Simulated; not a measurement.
Species: the astatine ion At57+. Configuration: [Ar] 3d10 (the NIST ground configuration).

Calculated with a radial shooting solver on a logarithmic mesh with Libxc functionals: scalar-relativistic Kohn-Sham, LB94 model potential, spin-polarised, spherical densities, finite nucleus; Fermi nuclear charge, rms radius 5.5391 fm.

Energy parts (hartree):
part                   energy
kinetic            23399.5653
electron-nucleus  -46580.5358
Hartree             3267.5336
(The LB94 potential has no energy functional, so no total or exchange-correlation energy is given.)

Orbitals (lengths in bohr, moments of r in powers of bohr; <r^-3> diverges for s and p1/2; r(max) is where P^2 peaks; r(90%) holds 90 % of the orbital's charge):
| orbital | occ. | eigenvalue (hartree) | <r^-3> | <r^2> | r(max) | r(90%) |
|---|---|---|---|---|---|---|
| 1s | 2 | -3659.897 | - | 0.0003242 | 0.009294 | 0.0281 |
| 2s | 2 | -764.6720 | - | 0.004870 | 0.05421 | 0.0997 |
| 2p | 6 | -669.5193 | 34590 | 0.004191 | 0.04542 | 0.0955 |
| 3s | 2 | -273.5351 | - | 0.03026 | 0.1517 | 0.238 |
| 3p | 6 | -246.2885 | 8502 | 0.03120 | 0.1520 | 0.245 |
| 3d | 10 | -220.8641 | 1019 | 0.02541 | 0.1231 | 0.228 |

The highest occupied level is 3d at -6010.0 eV. For comparison, the ionisation energy in NIST's Atomic Spectra Database is 5976 eV (theoretical). In exact Kohn-Sham theory the highest level is minus the ionisation energy, but local and semilocal functionals leave it too shallow, through self-interaction and a potential that decays too fast; potentials with the right tail come closer. The density falls to 0.001 e/bohr^3 at r = 0.56 bohr. The electron density at the nucleus is 3.783e+06 e/bohr^3 (large components only).

Beside tabulated values, note that scalar-relativistic runs lack spin-orbit coupling.

Cost: the run behind this took 0.12 s of wall time on one thread (processor not recorded).
